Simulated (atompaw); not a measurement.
**PBE PAW (atompaw) dataset for S, scalar-relativistic all-electron reference.**

The input file (atompaw 4.2.0.5):

```
S 16
GGA-PBE scalarrelativistic loggrid 1500 logderivrange -3 5 201
3 3 0 0 0 0
3 1 4
0 0 0
c
c
v
c
v
1
1.70 1.55 1.65 1.40
y
-0.95
n
y
4.7
n
custom polynom2 7 10 vanderbiltortho besselshape
bessel
1.70
1.70
1.70
1.70
PWSCFOUT
UPFDX 0.0125d0 UPFXMIN -7.d0 UPFZMESH 16.d0
END
```

Command:

```bash
atompaw < S.input > S.log
```

The program printed (summary file):

```
Completed calculations for S (AE)

 Exchange-correlation type: GGA, Perdew-Burke-Ernzerhof

 Radial integration grid is logarithmic
 r0 =   4.9965115E-04 h =   7.9944185E-03   n =      1500 rmax =   8.0000000E+01

 Scalar relativistic calculation

 AEatom converged in  28 iterations
   nz     =  16.00
   delta  =       9.029142544029E-17

 All Electron Orbital energies:
  n  l      occupancy      energy
  1  0      2.0000000E+00 -1.7683308E+02
  2  0      2.0000000E+00 -1.5560289E+01
  3  0      2.0000000E+00 -1.2683271E+00
  2  1      6.0000000E+00 -1.1502956E+01
  3  1      4.0000000E+00 -5.1513328E-01

 Total energy
   Total                    :     -798.09183645561257

 ---
 Completed calculations for S (SC)

 Exchange-correlation type: GGA, Perdew-Burke-Ernzerhof

 Radial integration grid is logarithmic
 r0 =   4.9965115E-04 h =   7.9944185E-03   n =      1500 rmax =   8.0000000E+01

 Scalar relativistic calculation

 SCatom converged in   2 iterations
   nz     =  16.00
   delta  =       7.470241254271E-17

 Valence Electron Orbital energies:
  n  l      occupancy      energy
   3  0      2.0000000E+00 -1.2683271E+00
   3  1      4.0000000E+00 -5.1513328E-01

 Total energy
   Total                    :     -798.09183645725636
   Valence                  :      -65.99045122913230

 PAW parameters:
       lmax =            1
         rc =    1.7098838238495475
        irc =         1019
   rc_shape =    1.5534262656264226
    rc_vloc =    1.6560549863399276
    rc_core =    1.4000393147673784
   Vloc: truncated form - Vps(r)=A.sin(qr)/r for r<rc
   Projector type: improved polynomial pseudization + Vanderbilt ortho.
   Bessel compensation charge shape zeroed at   1.5534E+00

 Number of basis functions     4
 No.   n  nodes  l      Energy         Cp coeff         Occ
  1    3    2    0   -0.1268327E+01  0.1835263E+05  0.2000000E+01
  2  999    3    0   -0.9500000E+00  0.8321655E+04  0.0000000E+00
  3    3    1    1   -0.5151333E+00  0.8117027E+02  0.4000000E+01
  4  999    2    1    0.4700000E+01  0.5764399E+00  0.0000000E+00

 Eigenvalues of overlap operator (in the basis of projectors):
    1        2.05357866E-01
    2        3.24740478E-01
    3        8.60509292E+00
    4        4.49492111E+03

 Orbital leakage outside PAW augmentation regions
   orb  is_core?  %out_of_sphere
   1 0    T           0.00
   2 0    T           0.01
   3 0    F          43.33
   2 1    T           0.03
   3 1    F          60.43

 Summary of PAW energies
   Total valence energy     :    -65.99047466902957
   Smooth energy            :     26.08012677141186
   One center               :    -92.07060144044142
   Smooth kinetic           :      7.57257120469501
   Vloc energy              :      4.29326316703752
   Smooth exch-corr         :     -4.98304243294025
   One-center xc            :    -45.94797672916104
```

The run took about 1.9 s on one core of a shared server CPU.
